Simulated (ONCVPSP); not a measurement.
Logarithmic derivatives: Ac (Z = 89), ONCV

ONCVPSP 4.0.1 input, shortened (lines: element, Z, core and valence counts, functional; n l f; lmax; l rc ep ncon nbas qcut; lloc lpopt rc5 dvloc0; l nproj debl; icmod fcfact rcfact), PBEsol, fully relativistic:

```
  Ac 89.00   13    5  -116133      upf
    1    0    2.00
    2    0    2.00
    2    1    6.00
    3    0    2.00
    3    1    6.00
    3    2   10.00
    4    0    2.00
    4    1    6.00
    4    2   10.00
    4    3   14.00
    5    0    2.00
    5    1    6.00
    5    2   10.00
    6    0    2.00
    6    1    6.00
    6    2    1.00
    7    0    1.00
    7    1    1.00
    3
    0    2.40    0.00    5    9    4.90
    1    2.95    0.00    5    8    4.00
    2    2.75    0.00    4    8    3.90
    3    2.80    0.13    4    7    4.40
    4    4    1.95    1.00
    0    3    2.20
    1    3    3.30
    2    2    3.10
    3    3    3.30
    1    0.60    0.00
```

Open shells are filled in proportion to 2j + 1.

In the f channel the program set the typed energies aside and used -0.033, 3.267, 6.567 Ha (j = l + 1/2; the other j can differ).

The phase is arctan(r·R′/R) of the radial function R(r), unwrapped; energies in Ha, scanned from -3 to 5 Ha. A pole is an energy at which the radial function vanishes at the test radius. The pseudo phase is shifted by a multiple of π to meet the all-electron one at the reference energy, and phase errors are pseudo minus all-electron; the curves can meet again beyond the range given. Levels narrower than the energy grid can be missing from the lists of poles. n/a: not evaluated, since a narrow level or a reset projector energy made the automatic matching unsafe.

Question: For each channel, where are the poles, and over which energies does the pseudopotential scatter like the atom?

Answer:

```tsv
channel	radius (bohr)	reference energy (Ha)	poles, all-electron	poles, pseudo	unbroken range about the reference energy with phases within 0.05 rad	phase error 1 Ha above the reference energy (rad)
s	2.44	-0.17	-1.25, 3.54	-1.25, 3.55	n/a	n/a
p3/2	2.99	-0.06	-0.50, 2.55	-0.50, 2.55	the whole range	-0.000
p1/2	2.99	-0.08	-0.84, 2.08	-0.84, 2.08	the whole range	+0.000
d5/2	2.80	-0.11	-2.88, 0.79, 4.63	0.78, 4.47	above -2.9	-0.003
d3/2	2.80	-0.13	0.70, 4.48	0.70, 4.38	the whole range	-0.002
f7/2	2.85	-0.03	0.13, 2.44	0.12, 2.42	below 0.5	-0.241
f5/2	2.85	-0.03	0.10, 2.40	0.10, 2.39	below 0.4	-0.224
```

Note: no bound ghost flagged; GHOST(+) flagged for s at 80.7 eV.

Phases in the f5/2 channel:

```json
{"E (Ha)": "-2.98", "all-electron": "1.407", "pseudo": "1.405"}
{"E (Ha)": "-2.76", "all-electron": "1.399", "pseudo": "1.397"}
{"E (Ha)": "-2.54", "all-electron": "1.391", "pseudo": "1.389"}
{"E (Ha)": "-2.32", "all-electron": "1.382", "pseudo": "1.379"}
{"E (Ha)": "-2.10", "all-electron": "1.371", "pseudo": "1.367"}
{"E (Ha)": "-1.88", "all-electron": "1.357", "pseudo": "1.353"}
{"E (Ha)": "-1.66", "all-electron": "1.341", "pseudo": "1.337"}
{"E (Ha)": "-1.44", "all-electron": "1.321", "pseudo": "1.315"}
{"E (Ha)": "-1.22", "all-electron": "1.294", "pseudo": "1.287"}
{"E (Ha)": "-1.00", "all-electron": "1.257", "pseudo": "1.248"}
{"E (Ha)": "-0.78", "all-electron": "1.200", "pseudo": "1.188"}
{"E (Ha)": "-0.56", "all-electron": "1.095", "pseudo": "1.078"}
{"E (Ha)": "-0.34", "all-electron": "0.803", "pseudo": "0.773"}
{"E (Ha)": "-0.12", "all-electron": "-0.716", "pseudo": "-0.725"}
{"E (Ha)": "0.10", "all-electron": "-1.568", "pseudo": "-1.576"}
{"E (Ha)": "0.32", "all-electron": "-1.818", "pseudo": "-1.849"}
{"E (Ha)": "0.54", "all-electron": "-2.070", "pseudo": "-2.155"}
{"E (Ha)": "0.76", "all-electron": "-2.597", "pseudo": "-2.845"}
{"E (Ha)": "0.98", "all-electron": "-3.623", "pseudo": "-3.835"}
{"E (Ha)": "1.20", "all-electron": "-4.199", "pseudo": "-4.270"}
{"E (Ha)": "1.42", "all-electron": "-4.421", "pseudo": "-4.451"}
{"E (Ha)": "1.64", "all-electron": "-4.534", "pseudo": "-4.548"}
{"E (Ha)": "1.86", "all-electron": "-4.604", "pseudo": "-4.612"}
{"E (Ha)": "2.08", "all-electron": "-4.654", "pseudo": "-4.659"}
{"E (Ha)": "2.30", "all-electron": "-4.695", "pseudo": "-4.698"}
{"E (Ha)": "2.52", "all-electron": "-4.732", "pseudo": "-4.734"}
{"E (Ha)": "2.74", "all-electron": "-4.768", "pseudo": "-4.769"}
{"E (Ha)": "2.96", "all-electron": "-4.809", "pseudo": "-4.809"}
{"E (Ha)": "3.18", "all-electron": "-4.861", "pseudo": "-4.861"}
{"E (Ha)": "3.40", "all-electron": "-4.938", "pseudo": "-4.938"}
{"E (Ha)": "3.62", "all-electron": "-5.084", "pseudo": "-5.085"}
{"E (Ha)": "3.84", "all-electron": "-5.483", "pseudo": "-5.491"}
{"E (Ha)": "4.06", "all-electron": "-6.673", "pseudo": "-6.693"}
{"E (Ha)": "4.28", "all-electron": "-7.361", "pseudo": "-7.367"}
{"E (Ha)": "4.50", "all-electron": "-7.569", "pseudo": "-7.571"}
{"E (Ha)": "4.72", "all-electron": "-7.663", "pseudo": "-7.664"}
{"E (Ha)": "4.94", "all-electron": "-7.717", "pseudo": "-7.718"}
```

Time and hardware: the ONCVPSP run behind this took 14 s (wall time) on one thread (processor not recorded).
